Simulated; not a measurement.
Reaction (formal exchange of groups at a C–N bond): `CCNC(C)(C)C` + `CCC#N` → `CCC(C)C#N` + tert-butylamine

Computed with an electronic-structure code on PBE0-D4/def2-TZVP structures; ΔE is electronic, products minus reactants. CBS: MP2 limit from def2 TZ/QZ plus the TZ coupled-cluster correction, frozen cores. One conformer a species, not always the lowest.

`CCNC(C)(C)C`:

Cartesian coordinates in Å:
```
C 1.237 1.307 1.915
C 0.273 0.145 1.727
N -0.694 0.321 0.658
C -0.437 -0.303 -0.640
C -0.605 -1.814 -0.506
C -1.501 0.231 -1.590
C 0.950 0.006 -1.214
H 1.898 1.134 2.769
H 1.856 1.468 1.031
H 0.686 2.232 2.112
H 0.837 -0.775 1.546
H -0.263 -0.020 2.669
H -0.892 1.305 0.529
H 0.138 -2.245 0.169
H -1.596 -2.048 -0.112
H -0.487 -2.301 -1.477
H -1.403 1.314 -1.714
H -2.499 0.020 -1.199
H -1.408 -0.227 -2.577
H 1.744 -0.356 -0.557
H 1.083 1.083 -1.350
H 1.084 -0.475 -2.187
```

`CCC#N`:

Cartesian coordinates in Å:
```
C 0.340 0.598 -0.755
C 0.236 -0.188 0.549
C -1.027 -0.900 0.668
N -2.030 -1.456 0.745
H -0.455 1.342 -0.826
H 1.300 1.113 -0.801
H 0.262 -0.065 -1.617
H 0.330 0.478 1.411
H 1.045 -0.920 0.625
```

`CCC(C)C#N`:

```xyz
15

C     1.657   -0.632   -0.886
C     0.324    0.088   -0.827
C    -0.249    0.210    0.590
C    -1.546    1.014    0.624
C    -0.458   -1.113    1.171
N    -0.635   -2.160    1.614
H     2.026   -0.684   -1.912
H     1.572   -1.654   -0.508
H     2.412   -0.116   -0.287
H    -0.412   -0.422   -1.456
H     0.424    1.104   -1.222
H     0.496    0.709    1.221
H    -1.935    1.099    1.639
H    -2.310    0.538    0.005
H    -1.366    2.018    0.235
```

`CC(C)(C)N`:

Cartesian coordinates in Å:
```
C 0.625 -0.412 1.312
C -0.032 -0.125 -0.031
C 1.035 0.081 -1.098
C -0.904 1.128 0.077
N -0.804 -1.312 -0.404
H 1.251 -1.304 1.245
H -0.130 -0.584 2.085
H 1.244 0.430 1.633
H 0.576 0.266 -2.074
H 1.663 -0.808 -1.182
H 1.668 0.938 -0.859
H -1.393 1.340 -0.878
H -0.316 2.007 0.356
H -1.683 0.991 0.833
H -1.268 -1.158 -1.293
H -1.534 -1.479 0.279
```

```csv
level,ΔE (kcal/mol)
SCS-MP2/def2-TZVPP,-10.8
SCS-MP2/def2-QZVPP,-11.1
```

Q: What does CCSD(T)/CBS give? (Best estimate.)

A: Computed: -10.7 kcal/mol. The listed levels differ from it by -0.1, -0.4 kcal/mol.

Largest T1 diagnostic among the species: 0.012.

Leaving LDA and LC-ωPBE aside and taking each functional with its dispersion term where it has one, the values, not all of them listed here, spread over 1.9 kcal/mol, from PBE-QIDH to BLYP-D4. LDA lies +1.1 kcal/mol from PBE without D4. The D4 term adds +0.7 kcal/mol with B3LYP and +0.5 kcal/mol with PBE0; it sums over pairs of atoms, weighted by their polarisabilities, and B3LYP, whose exchange is more repulsive, gets the larger term.

B3LYP here is the variant with VWN-RPA as its local correlation; programs differ in this.

CCSD(T)/CBS has its own doubt, a few kJ/mol and more with outer-core shells, so smaller differences from it don't rank the levels.

Wall-clock times of runs on species here (9 to 22 atoms): BLYP-D4/def2-TZVPP single point (4 runs), 1.1 to 20 s each on 2 to 4 threads, plus one NVIDIA H100 GPU for 2 of the runs; LC-wPBE/def2-TZVPP single point (3 runs), 1.4 to 17 s each on 2 to 4 threads, plus one NVIDIA H100 GPU for 2 of the runs; PBE0-D4/def2-TZVPP single point (4 runs), 1.6 to 16 s each on 2 to 4 threads, plus one NVIDIA H100 GPU for 2 of the runs; PBE0-D4/def2-TZVP relaxation (4 runs), 8.5 to 41 s each on 2 to 4 threads, plus one NVIDIA H100 GPU for 2 of the runs; CCSD(T)/def2-TZVPP single point (4 runs), 15 s to 10 min each on 2 to 4 threads, plus one NVIDIA H100 GPU for 2 of the runs; PBE0-D4/def2-TZVP vibrational analysis (3 runs), 55 s to 5.1 min each on 2 to 4 threads, plus one NVIDIA H100 GPU for one of the runs. They ran on AMD EPYC 7R13 or Arm Neoverse V1 (where recorded). Some hosts and some GPUs were shared, so the times are rough. The program was a development build.
